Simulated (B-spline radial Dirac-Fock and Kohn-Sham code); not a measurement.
**The L2-M23M23 Auger spectrum of Ac¹⁵⁺**

System: actinium as Ac¹⁵⁺, [Xe] 4f14 5d6.

Input file task.json (cfg lists n, l and occupation; rrms is the nuclear radius in fm):

```json
{"items": [{
  "Z": 89,
  "q": 15,
  "cfg": [[1, 0, 2], [2, 0, 2], [2, 1, 6], [3, 0, 2], [3, 1, 6], [3, 2, 10], [4, 0, 2], [4, 1, 6], [4, 2, 10], [4, 3, 14], [5, 0, 2], [5, 1, 6], [5, 2, 6]],
  "A": 227,
  "rrms": 5.6697,
  "do": ["binding", "quiet", "double"]
}]}
```

Run with: `python xray_run.py task.json out`

Calculated with a radial finite-basis atomic code, using multi-electron Dirac-Fock with separately optimised hole states, Breit and Lamb-shift corrections added in first order. The two-hole levels come from diagonalising the Coulomb interaction among the jj configurations; intensities are independent-particle Coulomb rates. Kinetic energies are from the vacuum level. The model has no electron correlation. Open outer shells are spectators and are not coupled to the holes.

```tsv
kinetic energy (eV)	J	leading jj holes (weight)	leading LS term (weight)
9364.0	0	M2M2 (1.00)	³P0 (0.65)
10115.7	2	M2M3 (1.00)	¹D2 (0.68)
10127.7	1	M2M3 (1.00)	³P1 (1.00)
10844.1	0	M3M3 (1.00)	¹S0 (0.65)
10867.7	2	M3M3 (1.00)	³P2 (0.68)
```

The intensity is shared as follows: 10115.7 eV 48.7 %, 9364.0 eV 27.6 %, 10127.7 eV 22.5 %, 10844.1 eV 0.7 %, 10867.7 eV 0.4 %.

The strongest line, by its leading LS label ¹D2, lies at 10115.7 eV. The mean weight of the leading component is 1.00 in jj and 0.73 in LS coupling, so jj labels describe these levels better.
